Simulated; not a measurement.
Basis-set extrapolation for `OC(F)O[SiH2]F` (PBE0-D4/def2-TZVP geometry, frozen core). Multiplicity 1, RHF reference.

|  | def2-TZVPP | def2-QZVPP |
| --- | --- | --- |
| HF | -678.045162 | -678.072742 |
| MP2 correlation | -1.251795 | -1.359938 |
| CCSD(T) correlation | -1.316146 | not run |

Energies in hartree. Use E(X) = E(∞) + A·exp(−7.88·√X) for Hartree–Fock and E(X) = E(∞) + B·X^(−2.97) for correlation, with X = 3 and 4, and add CCSD(T) minus MP2 of the smaller set to the MP2 limit.

Q: What is the CCSD(T) energy at the basis-set limit?

A: HF limit: -678.072742 + (-0.027580) × 0.13774 = -678.07654. MP2 limit: -1.359938 + (-0.108143) × 0.74074 = -1.44004. Higher-order term: -1.316146 − (-1.251795) = -0.06435. Total: -679.58093 hartree, 576.6 kJ/mol below CCSD(T)/def2-TZVPP.

Wall-clock times of runs on this molecule (10 atoms): PBE0-D4/def2-TZVPP single point, 2.2 s; CCSD(T)/def2-TZVPP single point, 2.6 min. They ran on 4 threads of Intel Xeon Platinum 8488C. The hosts were shared, and the program was a development build.
